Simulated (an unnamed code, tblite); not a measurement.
Cost and result up the ladder for trans-Cu(NH3)2(malonaldehydate)2 (C₆H₁₂CuN₂O₄) (25 atoms). The state is a doublet with charge 0. Geometry: PBE-D4/def2-SVP.

Cartesian coordinates in Å:
```
Cu 0.001 0.000 0.000
N 1.074 1.995 0.494
H 1.162 2.649 -0.295
H 2.027 1.820 0.840
H 0.573 2.498 1.238
N -1.076 -1.994 -0.493
H -1.155 -2.651 0.294
H -0.585 -2.494 -1.246
H -2.033 -1.816 -0.826
O -1.110 0.161 1.702
C -0.829 -0.469 2.763
C 0.292 -1.288 3.025
C 1.356 -1.490 2.118
O 1.478 -1.047 0.939
H -1.559 -0.360 3.607
H 0.367 -1.756 4.018
H 2.205 -2.118 2.496
O 1.112 -0.162 -1.703
C 0.830 0.469 -2.763
C -0.290 1.287 -3.026
C -1.354 1.489 -2.119
O -1.477 1.046 -0.940
H 1.560 0.359 -3.607
H -0.365 1.755 -4.019
H -2.204 2.117 -2.497
```

The unnamed code on 2 threads of AMD EPYC 7R13 on a shared host and a share (18 GiB) of an NVIDIA H100 80GB HBM3; xTB runs through tblite. Times are rough, summed over both states, and most runs start from the orbitals of an earlier one. PBE-QIDH/def2-TZVP serves as the yardstick here, not as an exact answer. The other state is a triplet.

The xTB rows come from tblite. Correlated methods freeze 21 core orbitals. Single mean-field runs in def2-TZVP are fitted with def2-universal-jkfit. HOMO above LUMO, or a gap near zero within one spin, warns that the state may not be the lowest or that an electron is smeared out. No other spin state of charge 0 was run.

Second-order perturbation terms are unreliable where d shells bring near-degenerate states, and here PBE-QIDH/def2-TZVP lies more than 0.4 eV from the median of the functionals without such a term.

Correlated methods converge slowly with the basis.

Raw xTB energies of ions are shifted by several eV, and xTB has no spin-polarisation term.

```
                          level  functions  wall time  vertical IE (eV)  difference from PBE-QIDH/def2-TZVP (eV)                                     remarks
                       GFN2-xTB         69          –             12.13                                     3.82                                           –
                       GFN1-xTB         81          –             12.13                                     3.83                                           –
 PBE-D4/def2-TZVP (with forces)        489       11 s              6.84                                    -1.46  gap within one spin near zero (+1 triplet)
PBE0-D4/def2-TZVP (with forces)        489       12 s              7.66                                    -0.65                                           –
             PBE-QIDH/def2-TZVP        489       15 s              8.30                                     0.00                                           –
```
